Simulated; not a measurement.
Question: Pu4+, 90 electrons, occupied as [Rn] 5f4. All-electron calculation, Dirac Kohn-Sham, exchange-only LDA, spin-unpolarised, spherical densities, finite nucleus; open shells are shared between the two j in proportion to 2j + 1; Fermi nuclear charge, rms radius 5.8948 fm. Program: a radial shooting solver on a logarithmic mesh with Libxc functionals. Some entries of the table are withheld. Estimate them.

| orbital | occ. | eigenvalue (eV) | <1/r> (bohr^-1) | <r> (bohr) |
|---|---|---|---|---|
| 1s1/2 | 2 | -121820.6 | 127.2 | 0.01324 |
| 2s1/2 | 2 | -22974.45 | 32.32 | 0.05473 |
| 2p1/2 | 2 | -22204.73 | 32.33 | 0.04414 |
| 2p3/2 | 4 | -17948.55 | 23.36 | 0.05465 |
| 3s1/2 | 2 | (1) | 11.74 | 0.1426 |
| 3p1/2 | 2 | -5512.413 | 11.66 | 0.1337 |
| 3p3/2 | 4 | -4526.412 | 9.283 | 0.1526 |
| 3d3/2 | 4 | -3951.636 | 9.189 | 0.1314 |
| 3d5/2 | 6 | -3753.774 | 8.720 | 0.1369 |
| 4s1/2 | 2 | -1543.466 | 5.037 | 0.3094 |
| 4p1/2 | 2 | -1380.048 | 4.934 | 0.3071 |
| 4p3/2 | 4 | -1119.908 | 4.113 | 0.3443 |
| 4d3/2 | 4 | -857.4805 | (2) | 0.3400 |
| 4d5/2 | 6 | -809.9349 | (3) | 0.3510 |
| 4f5/2 | 6 | -464.3582 | 3.515 | 0.3380 |
| 4f7/2 | 8 | -451.7317 | 3.453 | 0.3433 |
| 5s1/2 | 2 | -377.5692 | 2.257 | 0.6395 |
| 5p1/2 | 2 | -312.6367 | 2.148 | 0.6628 |
| 5p3/2 | 4 | -248.8551 | 1.841 | 0.7421 |
| 5d3/2 | 4 | (4) | 1.622 | 0.8239 |
| 5d5/2 | 6 | (5) | 1.559 | 0.8514 |
| 6s1/2 | 2 | -87.7260 | 0.9688 | 1.383 |
| 6p1/2 | 2 | -68.0109 | 0.8704 | 1.522 |
| 6p3/2 | 4 | -56.5634 | 0.7493 | 1.726 |
| 5f5/2 | 1.71429 | -42.0392 | 1.074 | 1.222 |
| 5f7/2 | 2.28571 | -40.8034 | 1.050 | 1.248 |
| 6d3/2 | 0 | -33.0638 | 0.5651 | 2.244 |
| 6d5/2 | 0 | -31.9272 | 0.5456 | 2.317 |
| 7s1/2 | 0 | -30.4681 | 0.4353 | (6) |
| 7p1/2 | 0 | -24.9093 | 0.3867 | 3.332 |
| 7p3/2 | 0 | -22.3346 | 0.3490 | 3.675 |
| 6f5/2 | 0 | -14.8974 | 0.3132 | 4.066 |
| 6f7/2 | 0 | -14.7838 | 0.3109 | 4.107 |

Answer: 
(1) 3s1/2 eigenvalue (eV): -5870.011
(2) 4d3/2 <1/r> (bohr^-1): 3.938
(3) 4d5/2 <1/r> (bohr^-1): 3.772
(4) 5d3/2 eigenvalue (eV): -153.0158
(5) 5d5/2 eigenvalue (eV): -143.4617
(6) 7s1/2 <r> (bohr): 2.960

Cost: the run behind this took 0.28 s of wall time on one thread (processor not recorded).
